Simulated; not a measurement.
Reactions of `N[Si](O)(F)F`.

Gas-phase electronic energies from the program, PBE0-D4/def2-TZVP geometries. CCSD(T)/CBS adds triple-zeta CCSD(T) − MP2 to the extrapolated MP2 energy (def2 sets, frozen cores). This one scheme is used for every species, atoms too. No spin–orbit coupling; open shells (•) take unrestricted orbitals. Spin–orbit coupling would lower the free atoms: a little for F. For Br, Ge outer-core shells are correlated without core-valence functions, so the limit isn't a true one: a few kJ/mol of doubt a bond, and 10 to 20 or more in all where bonds break to atoms. Scalar relativity is left out up to krypton. One conformer a species, not always the lowest.

**Question.** Order these by ΔE at CCSD(T)/CBS, lowest first. (Estimate.)
A. `N[Si](O)(F)F` + F• → `N[Si]([O])(F)F`• + H–F
B. `N[Si](O)(F)F` + ethane → `CC[Si](N)(O)F` + H–F
C. `N[Si](O)(F)F` + `[NH2][GeH3]` → `[NH2][GeH2][Si](N)(F)F` + H₂O
D. `N[Si](O)(F)F` + NH₃ → `N[Si](N)(F)F` + H₂O
E. `N[Si](O)(F)F` + HBr → `N[Si](O)(F)Br` + H–F
F. `N[Si](O)(F)F` + `[OH]`• → `N[Si]([O])(F)F`• + H₂O
G. `N[Si](O)(F)F` + SiH₄ → `O[Si](F)(F)[SiH3]` + NH₃

**Answer.** A (-48.6 kJ/mol), F (+17.8 kJ/mol), D (+37.1 kJ/mol), E (+59.7 kJ/mol), G (+82.7 kJ/mol), C (+115.4 kJ/mol), B (+157.0 kJ/mol).

Largest T1 diagnostic: 0.023, for `N[Si]([O])(F)F`•.

Wall-clock times of runs on species here: PBE0-D4/def2-TZVP vibrational analysis (13 runs), 0.8 s to 6.4 min each. They ran on 2 to 4 threads of various AMD EPYC and Arm Neoverse processors (where recorded), plus one NVIDIA H100 GPU for one of the runs. Some shared hosts and GPUs; development build.
